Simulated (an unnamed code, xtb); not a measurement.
C4H8Si2: which of two isomers lies lower

We compare X, `C#C[SiH]1C[SiH2]C1`, a singlet, with Y, `C#C[Si@@H]1CC[SiH2]1`, a singlet. Both are isolated molecules in the gas phase, relaxed with PBE-D3(BJ)/def2-SVP.

X (Å):

```xyz
14

C    -2.7292   -0.5151    1.6483
C    -1.5576   -0.5273    1.2747
C     0.7744    1.2141    0.1204
C     0.3637   -1.2269   -1.0970
Si    0.1806   -0.5199    0.6723
Si    0.9143    0.5218   -1.6639
H    -3.7595   -0.5059    1.9800
H     1.0543   -1.1813    1.7034
H     0.0310    2.0237    0.2597
H     1.7319    1.5387    0.5749
H     2.3093    0.5700   -2.2310
H    -0.0325    1.1681   -2.6403
H     1.1337   -2.0178   -1.1987
H    -0.5781   -1.5984   -1.5469
```

Y (Å):

```
atom    x (Å)    y (Å)    z (Å)
   C  -2.6462   1.6539  -0.0251
   C  -1.6128   1.1434   0.4047
   C   1.5536   1.4524   0.8986
   C   2.5719   0.3104   0.5947
  Si  -0.0479   0.3837   0.9840
  Si   1.3970  -0.8893  -0.3608
   H  -3.5573   2.1030  -0.3989
   H  -0.2626  -0.1984   2.3561
   H   1.8021   2.0813   1.7783
   H   1.4554   2.1293   0.0230
   H   2.8826  -0.1928   1.5356
   H   3.4972   0.6412   0.0795
   H   1.3040  -0.5289  -1.8210
   H   1.6346  -2.3712  -0.2313
```

Quicker runs give these differences E(Y) − E(X): GFN2-xTB +2.0 kcal/mol; HF/STO-3G +13.4 kcal/mol (at GFN2-xTB geometries); r2SCAN-D4/def2-SVP +15.9 kcal/mol (at GFN2-xTB geometries).

**Question.** Estimate E(Y) − E(X) at the level CCSD(T)/def2-SVP + ΔMP2/def2-TZVPP.

**Answer.** Calculated at CCSD(T)/def2-SVP + ΔMP2/def2-TZVPP: E(Y) − E(X) = +17.5 kcal/mol, so structure X lies lower.

Level by level:

```csv
level,geometry,E(Y) − E(X) (kcal/mol),departure from the last row (kcal/mol),"job, with rough time for the two"
GFN2-xTB,GFN2-xTB,+2.0,−15.4,optimisation
HF/STO-3G,GFN2-xTB,+13.4,−4.1,"single point, 0.36 s"
r2SCAN-D4/def2-SVP,GFN2-xTB,+15.9,−1.6,"single point, 3.7 s"
PBE-D3(BJ)/def2-SVP,PBE-D3(BJ)/def2-SVP,+12.8,−4.7,"optimisation, 22 s"
HF/def2-SVP,PBE-D3(BJ)/def2-SVP,+17.3,−0.2,part of the CCSD(T) run
MP2/def2-SVP,PBE-D3(BJ)/def2-SVP,+15.4,−2.1,part of the CCSD(T) run
CCSD(T)/def2-SVP,PBE-D3(BJ)/def2-SVP,+13.7,−3.8,single point
CCSD(T)/def2-SVP + ΔMP2/def2-TZVPP,PBE-D3(BJ)/def2-SVP,+17.5,,"single point, 50 s"
```

As drawn, Y has 1 C–C, 1 Si–Si in place of 2 C–Si.

The levels shown agree on the order. The largest departure from CCSD(T)/def2-SVP + ΔMP2/def2-TZVPP is that of GFN2-xTB, 15.4 kcal/mol. The last row adds to CCSD(T) the change of the MP2 difference between the two basis sets, here +3.8 kcal/mol, a large step that makes the value less sure.

With thermal terms from frequencies at re-optimised GFN2-xTB minima (ideal gas, soft modes damped towards free rotors, one conformer each, 298.15 K, 1 atm): on the last row, ΔE + ΔZPE = +18.1, ΔH = +18.2, ΔG = +17.9 kcal/mol.

The correlated steps freeze 14 core orbitals. Mirror images aren't counted in ΔG. Run with the unnamed code, xtb 6.7.1; the last row on 4 threads of Arm Neoverse V1 on a shared host.
